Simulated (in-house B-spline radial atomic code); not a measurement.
# Fm III (Fm2+): [Kr] 4d10 4f14 5s2 (5p1/2)2 (5p3/2)3 5d10 5f12 6s2 6p6 7s1 (with a hole in an inner shell)

All numbers are computed (Dirac-Hartree-Fock, average of the jj configuration; Fermi nucleus of rms radius 5.88517 fm) with a B-spline radial code for spherical atoms, not measured.

Z_r = [3n² - l(l+1)]/(2<r>); Z_e = n√(-2ε); the last column is Slater's effective charge. Values are occupation-weighted means over j. An effective charge above Z reflects the relativistic contraction of the inner shells.

```csv
shell,electrons,ε (eV),<r> (bohr),Z_r,Z_e,Slater
1s,2,-143060,0.01201,124.95,102.54,99.70
2s,2,-27834,0.04946,121.31,90.46,95.85
2p,6,-22998,0.04713,106.09,82.23,95.85
3s,2,-7321.3,0.1293,104.41,69.59,88.75
3p,6,-5966.5,0.1344,93.01,62.82,88.75
3d,10,-4683.6,0.1247,84.17,55.66,78.85
4s,2,-2020.8,0.279,86.01,48.75,72.25
4p,6,-1566.8,0.3013,76.34,42.92,72.25
4d,10,-1085.2,0.314,66.88,35.72,60.85
4f,14,-633.97,0.3044,59.13,27.30,49.45
5s,2,-497.56,0.57,65.79,30.24,42.70
5p,5,-356.49,0.6364,57.36,25.59,42.70
5d,10,-181.4,0.7453,46.29,18.26,29.85
6s,2,-92.927,1.255,43.04,15.68,12.90
6p,6,-53.054,1.541,34.39,11.85,12.90
5f,12,-35.321,1.037,30.38,8.06,19.15
7s,1,-19.936,3.23,22.76,8.47,4.20
```

The least bound orbital is 7s1/2 at -19.94 eV, and it is also the most diffuse (<r> = 3.23 bohr). The part-filled 5p shell lies below the filled 6p shell in orbital energy.

For the 1s electron the small component carries 15.5 % of the norm, the zero-frequency Breit interaction raises the level by 687.5 eV, self-energy by 496.5 eV, and vacuum polarisation lowers it by 141.1 eV.

The run behind this took 2.8 s of wall time on one thread (processor not recorded).
